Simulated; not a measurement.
C₂H₆O₂, charge -1, doublet, at the geometry of the source list (a state made from the parent by changing its charge; the spin is typed, not shown lowest) (a gas-phase anion, which may not be bound at this level). Base run: B3LYP/6-31G.

Geometry (Å):
```xyz
10

O      1.3026    -0.6877     0.1637
C      0.5477     0.4868    -0.0730
C     -0.8932     0.0509    -0.3401
O     -1.4448    -0.6133     0.7647
H      2.2143    -0.4481     0.3494
H      0.5752     1.1441     0.8061
H      0.9350     1.0338    -0.9426
H     -1.5196     0.9254    -0.5255
H     -0.9058    -0.5978    -1.2274
H     -0.8114    -1.2942     1.0245
```
Charge -1, spin multiplicity 2.
Orbitals are unrestricted.
All else is at the program's defaults.

The base run was repeated with changes; each row names its change, and settings that it needs were set with it.

```json
[
 {"change": "base", "E (Eh)": "-230.03057", "SCF-reference <S^2>": "0.751"},
 {"change": "functional = B2PLYP", "E (Eh)": "-229.70433", "SCF-reference <S^2>": "0.752"},
 {"change": "functional = PBE0-DH", "E (Eh)": "-229.69901", "SCF-reference <S^2>": "0.752"},
 {"change": "functional = SVWN5", "E (Eh)": "-228.21000", "SCF-reference <S^2>": "0.751"},
 {"change": "functional = wB97X-V", "E (Eh)": "-229.93264", "SCF-reference <S^2>": "0.752"},
 {"change": "functional = b3lyp; dispersion = d3bjatm", "E (Eh)": "-230.03952", "SCF-reference <S^2>": "0.751"},
 {"change": "functional = lc_wpbe", "E (Eh)": "-229.87825", "SCF-reference <S^2>": "0.752"},
 {"change": "functional = pbe0; dispersion = d3bj", "E (Eh)": "-229.77214", "SCF-reference <S^2>": "0.752"},
 {"change": "functional = B97M-V", "E (Eh)": "-229.97923", "SCF-reference <S^2>": "0.751"},
 {"change": "functional = blyp; dispersion = d3bj", "E (Eh)": "-229.96546", "SCF-reference <S^2>": "0.751"},
 {"change": "functional = hse06", "E (Eh)": "-229.75669", "SCF-reference <S^2>": "0.751"},
 {"change": "functional = cam_b3lyp", "E (Eh)": "-229.92107", "SCF-reference <S^2>": "0.752"},
 {"change": "functional = wB97M-V", "E (Eh)": "-229.91822", "SCF-reference <S^2>": "0.751"}
]
```

Totals shift with the method and basis; they matter in differences.

A gas-phase anion may not be bound at this level; its values then depend on the basis.
